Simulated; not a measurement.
A nudged elastic band was laid between two geometries of CH₃NOSSi (8 atoms, charge 0, multiplicity 1).

These are results of UKS BLYP-D4/STO-3G, not measurements.

* movable images: 5
* climbing image: yes
* spring: 5.0 eV/Å²
* optimiser: quadratic models (default)
* start path: through a guess of the saddle point
* force threshold: 0.05 eV/Å
* iteration limit: 60
* end points: relaxed

Initial state:

```xyz
8
Properties=species:S:1:pos:R:3
S -0.625 2.250 0.983
C -0.175 0.659 0.290
N -0.492 0.155 -0.950
Si 0.489 -1.318 -0.341
O 0.624 -0.235 1.112
H -1.309 2.608 -0.158
H 1.789 -1.608 -0.945
H -0.209 -2.568 -0.045
```

Final state:

```xyz
8
Properties=species:S:1:pos:R:3
S -0.663 2.040 0.751
C 0.077 0.440 0.359
N -0.361 -0.565 -0.493
Si 0.945 -1.769 0.253
O 1.220 -0.004 0.960
H -1.675 1.864 -0.168
H 1.912 -1.512 -0.872
H -1.363 -0.551 -0.846
```

Problem. Which bonds break or form, and what moves?

Solution. Bonds broken: Si4–H8. Bonds formed: N3–H8.

Problem. Give the energies along the band, and the barrier.

Solution. The run converged. The highest image is number 3 of 0 to 6, 2.55 eV above the first end and 2.34 eV above the last; the last end lies 0.21 eV above the first. Neighbouring images differ by up to 1.5 eV, so the band resolves the path poorly. A vibrational analysis at the climbing image gives one clearly imaginary mode, 1281i cm⁻¹: a first-order saddle point. The orbitals were unrestricted but ended closed-shell. Limits of this set-up: minimal basis.

| image | path coordinate (Å) | energy (eV) | Si4–H8 (Å) | N3–H8 (Å) |
| --- | --- | --- | --- | --- |
| 0 | 0.00 | 0.00 | 1.46 | 2.88 |
| 1 | 0.66 | 0.08 | 1.46 | 2.73 |
| 2 | 1.32 | 1.02 | 1.46 | 2.18 |
| 3 | 1.98 | 2.55 | 1.60 | 1.49 |
| 4 | 2.51 | 1.43 | 2.05 | 1.12 |
| 5 | 3.03 | 0.43 | 2.54 | 1.07 |
| 6 | 3.56 | 0.21 | 2.83 | 1.06 |

Problem. What is the geometry of the highest image?

Solution. 
```xyz
8
Properties=species:S:1:pos:R:3
S -0.687 2.094 0.925
C -0.008 0.558 0.279
N -0.332 -0.113 -0.917
Si 0.684 -1.574 -0.073
O 0.943 -0.145 1.045
H -1.560 2.205 -0.135
H 1.937 -1.714 -0.853
H -0.884 -1.368 -0.326
```

Time of the run: 2.5 min on 1 thread of Arm Neoverse V1 (shared host), peak memory 0.12 GiB.
